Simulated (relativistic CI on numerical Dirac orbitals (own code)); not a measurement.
**Line list: Electric-dipole lines, Pa LXXVI**

These numbers are calculated, not measured: Dirac-Coulomb-Breit CI, KLI orbitals optimised for each configuration, model QED, unscaled Slater integrals (own radial code, finite nucleus).

CI space (outside the closed core [Ne]): 3s²3p⁴, 3s²3p³3d, 3s3p⁵, 3p⁶, 3s3p⁴3d, 3s3p³3d², 3p⁵3d, 3s²3p²3d4p, 3s²3p³4s, 3s3p³3d4s, 3p⁵4s, 3s²3p³4p, 3p⁵4p, 3s²3p³4d, 3s²3p³4f, 3s3p⁴4s, 3p⁴3d4p, 3s3p⁴4p, 3s3p⁴4d, 3s3p⁴4f, 3s²3p³5s, 3s²3p²4s4p, 3s²3p³5p, 3s²3p³5d, 3s²3p³5f, 3s²3p³5g, 3s3p³4s², 3s3p⁴5s, 3s²3p²3d², 3s²3p3d³, 3s3p²3d³, 3s²3p3d²4s, 3s²3p3d²4p, 3s²3p3d²4d, 3p⁴3d², 3p³3d³, 3p³3d²4s, 3p³3d²4p, 3p³3d²4d, 3s²3p²3d4s, 3s3p²3d²4s, 3s²3p3d4s², 3s²3p3d4s4p, 3s²3p3d4s4d, 3p⁴3d4s, 3p³3d4s², 3p³3d4s4p, 3p³3d4s4d, 3s²3p²4s², 3s3p²3d4s², 3s²3p4s²4p, 3s²3p4s²4d, 3s²3p²4p², 3s²3p3d4p², 3s3p²3d4p², 3s²3p4s4p², 3s²3p4p³, 3s²3p4p²4d, 3s3p³4s4p, 3s3p²3d4s4p, 3s3p²4s²4p, 3s3p²4s4p², 3s3p²4s4p4d. Double excitations out of closed p, d and f shells are left out; levels of such configurations are missing from the list, as are those of other unlisted configurations, and high levels can miss mixing partners. These lack a partner that the ground configuration has and come out too high: 3s²3p³4f, 3s3p⁴4p, 3s3p⁴4d, 3s3p⁴4f, 3s²3p³5s.

| λ vac (Å) | Lower | Upper | A (s⁻¹) | gf | Branching (%) |
| --- | --- | --- | --- | --- | --- |
| 9.0513 | 3s²3p²3d² ³F2 [11] | 3s²3p3d³ ³D°1 [120] | 3.24e+13 | 1.19e+00 | 69.0 |
| 9.1256 | 3s²3p³3d ³D°2 [3] | 3s²3p²3d² ³D1 [63] | 2.81e+13 | 1.05e+00 | 63.9 |
| 9.1386 | 3s²3p⁴ ³P2 [1] | 3s²3p³3d ³D°1 [33] | 1.53e+13 | 5.74e-01 | 39.9 |
| 9.1402 | 3s²3p²3d² ³F3 [13] | 3s²3p3d³ ³F°3 [179] | 1.36e+13 | 1.19e+00 | 45.1 |
| 9.1489 | 3s²3p²3d² ¹G4 [15] | 3s²3p3d³ ¹F°3 [183] | 3.19e+13 | 2.81e+00 | 85.1 |
| 9.1814 | 3s²3p²3d² ³F3 [13] | 3s²3p3d³ ³D°2 [178] | 2.97e+13 | 1.88e+00 | 87.9 |
| 9.1844 | 3s²3p³3d ³F°3 [4] | 3s²3p²3d² ³D2 [64] | 3.05e+13 | 1.93e+00 | 91.7 |
| 9.1883 | 3s²3p²3d² ³P1 [16] | 3s²3p3d³ ³D°2 [182] | 2.26e+13 | 1.43e+00 | 67.8 |
| 9.1977 | 3s²3p²3d² ³P2 [20] | 3s²3p3d³ ³P°2 [234] | 2.80e+13 | 1.78e+00 | 92.4 |
| 9.2000 | 3s²3p³3d ³F°4 [7] | 3s²3p²3d² ³D3 [105] | 3.12e+13 | 2.77e+00 | 97.9 |
| 9.2031 | 3s²3p²3d² ¹G4 [15] | 3s²3p3d³ ³F°4 [180] | 3.30e+13 | 3.77e+00 | 79.8 |
| 9.2032 | 3s²3p³3d ³D°3 [9] | 3s²3p²3d² ³P2 [114] | 3.06e+13 | 1.94e+00 | 93.4 |
| 9.2132 | 3s²3p²3d² ³F4 [19] | 3s²3p3d³ ³F°3 [230] | 2.35e+13 | 2.09e+00 | 67.4 |
| 9.2204 | 3s²3p²3d² ³P2 [20] | 3s²3p3d³ ³D°3 [233] | 1.77e+13 | 1.58e+00 | 57.0 |
| 9.2220 | 3s²3p³3d ⁵D°4 [34] | 3s²3p²3d² ⁵P3 [322] | 2.75e+13 | 2.46e+00 | 87.0 |
| 9.2235 | 3s²3p³3d ³F°3 [4] | 3s²3p²3d² ³F3 [62] | 3.93e+13 | 3.51e+00 | 97.2 |
| 9.2380 | 3s²3p²3d² ³P2 [14] | 3s²3p3d³ ³F°3 [179] | 1.51e+13 | 1.35e+00 | 50.2 |
| 9.2399 | 3s²3p³3d ³D°2 [3] | 3s²3p²3d² ³F2 [61] | 1.74e+13 | 1.12e+00 | 71.1 |
| 9.2412 | 3s²3p³3d ³D°2 [8] | 3s²3p²3d² ³P1 [107] | 3.29e+13 | 1.26e+00 | 97.6 |
| 9.2528 | 3s²3p²3d² ³F4 [19] | 3s²3p3d³ ³G°5 [228] | 2.53e+13 | 3.58e+00 | 92.3 |
| 9.2549 | 3s²3p⁴ ³P2 [1] | 3s²3p³3d ³S°1 [32] | 2.27e+13 | 8.73e-01 | 94.3 |
| 9.2581 | 3s²3p³3d ³D°1 [10] | 3s²3p²3d² ¹D2 [116] | 2.60e+13 | 1.67e+00 | 79.1 |
| 9.2611 | 3s²3p²3d² ³F4 [19] | 3s²3p3d³ ³F°4 [226] | 2.97e+13 | 3.43e+00 | 94.0 |
| 9.2870 | 3s²3p³3d ³D°3 [9] | 3s²3p²3d² ³F3 [111] | 2.35e+13 | 2.12e+00 | 73.6 |
| 9.2976 | 3s²3p³3d ³D°3 [9] | 3s²3p²3d² ³F4 [110] | 2.10e+13 | 2.45e+00 | 77.5 |
| 9.3028 | 3s²3p³3d ³F°4 [7] | 3s²3p²3d² ³F4 [101] | 2.97e+13 | 3.47e+00 | 99.1 |
| 9.3060 | 3s²3p³3d ³D°2 [8] | 3s²3p²3d² ¹D2 [104] | 2.10e+13 | 1.36e+00 | 93.3 |
| 9.3184 | 3s²3p³3d ³D°2 [8] | 3s²3p²3d² ³F3 [103] | 1.79e+13 | 1.63e+00 | 87.5 |
| 9.3191 | 3s²3p⁴ ¹S0 [2] | 3s²3p³3d ³D°1 [33] | 2.31e+13 | 9.00e-01 | 60.1 |
| 9.3202 | 3s²3p⁴ ³P2 [1] | 3s²3p³3d ³D°2 [31] | 2.56e+13 | 1.67e+00 | 100.0 |
| 9.3364 | 3s²3p³3d ³D°1 [10] | 3s²3p²3d² ³D1 [113] | 2.59e+13 | 1.01e+00 | 88.6 |
| 9.3640 | 3s²3p³3d ³F°4 [7] | 3s²3p²3d² ³G5 [97] | 1.35e+13 | 1.95e+00 | 97.3 |
| 9.3940 | 3s²3p²3d² ³F2 [11] | 3s²3p3d³ ³F°2 [118] | 2.68e+13 | 1.77e+00 | 99.7 |
| 9.4099 | 3s²3p⁴ ³P2 [1] | 3s²3p³3d ³D°3 [30] | 1.61e+13 | 1.50e+00 | 99.9 |
| 9.4129 | 3s²3p²3d² ³F3 [62] | 3s²3p3d³ ³F°3 [371] | 4.70e+13 | 4.37e+00 | 76.9 |
| 9.5079 | 3s²3p²3d² ³F3 [13] | 3s²3p3d³ ³H°4 [171] | 1.08e+13 | 1.32e+00 | 71.8 |
| 9.5399 | 3s²3p²3d² ³F3 [13] | 3s²3p3d³ ⁵G°3 [169] | 1.25e+13 | 1.20e+00 | 64.5 |
| 9.5461 | 3s²3p³3d ³D°2 [3] | 3s3p⁴3d ³D2 [59] | 1.18e+13 | 8.04e-01 | 49.4 |
| 9.6351 | 3s²3p³3d ³D°1 [5] | 3s3p⁴3d ³D2 [59] | 1.16e+13 | 8.10e-01 | 48.9 |
| 9.6352 | 3s²3p³3d ³D°2 [3] | 3s²3p²3d² ⁵G3 [56] | 1.05e+13 | 1.02e+00 | 87.1 |
| 9.6570 | 3s²3p²3d² ¹G4 [15] | 3s²3p3d³ ³I°5 [170] | 1.35e+13 | 2.08e+00 | 93.4 |
| 9.6986 | 3s²3p³3d ³F°3 [4] | 3s²3p²3d² ³H4 [57] | 5.41e+12 | 6.87e-01 | 99.6 |
| 9.8065 | 3s²3p²3d² ³F2 [11] | 3s3p³3d² ³G°3 [112] | 1.76e+13 | 1.78e+00 | 99.0 |
| 22.340 | 3s²3p⁴ ³P2 [1] | 3s²3p³3d ³D°3 [9] | 1.53e+12 | 8.00e-01 | 100.0 |
| 22.535 | 3s²3p³3d ³F°3 [4] | 3s²3p²3d² ¹G4 [15] | 9.21e+11 | 6.31e-01 | 96.0 |

Terms are leading LS components. Brackets give the number of a level in order of energy, since labels repeat. The list gives strong lines, with weight on those to low levels, without lines whose two gauges differ by over a factor of 2.5, among the lowest 400 of 10362 levels, so that lines to higher ones, which can be the strongest, are missing. Levels whose partners in the same complex of configurations lie outside the list can be far off, and so can their lines. Rates are taken at the computed energies, electric ones in the length gauge.

At this charge energies of transitions that change n are usually good to better than 1 %, and those within a shell (Δn = 0) to a few per cent.

LS names give the leading component of a level, which can be under half, so a name can repeat, a term be missing and a line seem to break the LS rules.

The run behind this took 17 s of wall time on one thread of Arm Neoverse V1. The host was shared, so the time is rough.
